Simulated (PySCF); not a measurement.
C2H6FNOSi, SMILES N[Si]1(F)COC1. Atoms are numbered in the order given.

```xyz
12

N      1.8353    -0.2783    -0.6670
Si     0.3988     0.0301     0.2115
F      0.7122     0.4038     1.7726
C     -1.0372    -1.1469    -0.0830
O     -1.6576    -0.1228    -0.8935
C     -0.9124     1.0870    -0.6246
H      2.3230    -1.1621    -0.5605
H      2.4851     0.4717    -0.8808
H     -0.8794    -2.0649    -0.6727
H     -1.6567    -1.3958     0.7985
H     -0.6733     1.6110    -1.5645
H     -1.4799     1.7745     0.0295
```
Charge 0, spin multiplicity 1.

Coordinates come from a ωB97X-D3(BJ)/def2-SVP optimisation. This is a generated structure with no PubChem entry under its InChIKey; it may be hypothetical. One conformer was computed; it need not be the lowest.

All values below come from CAM-B3LYP/def2-TZVP (PySCF).

ESP charges are fitted to the potential on shells at 1.4 to 2.0 van der Waals radii. Atomic charges (e):

| atom | Mulliken | meta-Löwdin | Löwdin | IAO | ESP fit |
|---|---|---|---|---|---|
| N1 | -0.64 | -0.73 | -0.24 | -0.86 | -1.10 |
| Si2 | 0.75 | 1.25 | 0.10 | 1.43 | 0.93 |
| F3 | -0.33 | -0.52 | -0.02 | -0.54 | -0.38 |
| C4 | -0.20 | -0.27 | -0.38 | -0.37 | -0.17 |
| O5 | -0.29 | -0.41 | 0.12 | -0.42 | -0.30 |
| C6 | -0.20 | -0.27 | -0.38 | -0.37 | -0.21 |
| H7 | 0.24 | 0.24 | 0.16 | 0.28 | 0.41 |
| H8 | 0.24 | 0.24 | 0.16 | 0.28 | 0.42 |
| H9 | 0.11 | 0.12 | 0.12 | 0.15 | 0.10 |
| H10 | 0.11 | 0.11 | 0.12 | 0.14 | 0.09 |
| H11 | 0.11 | 0.12 | 0.12 | 0.15 | 0.11 |
| H12 | 0.11 | 0.11 | 0.12 | 0.14 | 0.10 |

Question: Give the Mayer and Wiberg (Löwdin basis) orders of the bonds. (Estimate from the structure and the level; the computed values follow.)

Answer: 
```json
[
 {"bond": "N1–Si2", "Mayer": "1.19", "Wiberg": "1.53"},
 {"bond": "Si2–F3", "Mayer": "1.10", "Wiberg": "1.65"},
 {"bond": "Si2–C4", "Mayer": "0.98", "Wiberg": "1.05"},
 {"bond": "C4–O5", "Mayer": "0.97", "Wiberg": "1.41"},
 {"bond": "Si2–C6", "Mayer": "0.98", "Wiberg": "1.05"},
 {"bond": "O5–C6", "Mayer": "0.96", "Wiberg": "1.41"},
 {"bond": "N1–H7", "Mayer": "0.92", "Wiberg": "0.95"},
 {"bond": "N1–H8", "Mayer": "0.92", "Wiberg": "0.95"},
 {"bond": "C4–H9", "Mayer": "0.95", "Wiberg": "0.90"},
 {"bond": "C4–H10", "Mayer": "0.94", "Wiberg": "0.90"},
 {"bond": "C6–H11", "Mayer": "0.95", "Wiberg": "0.90"},
 {"bond": "C6–H12", "Mayer": "0.94", "Wiberg": "0.90"}
]
```
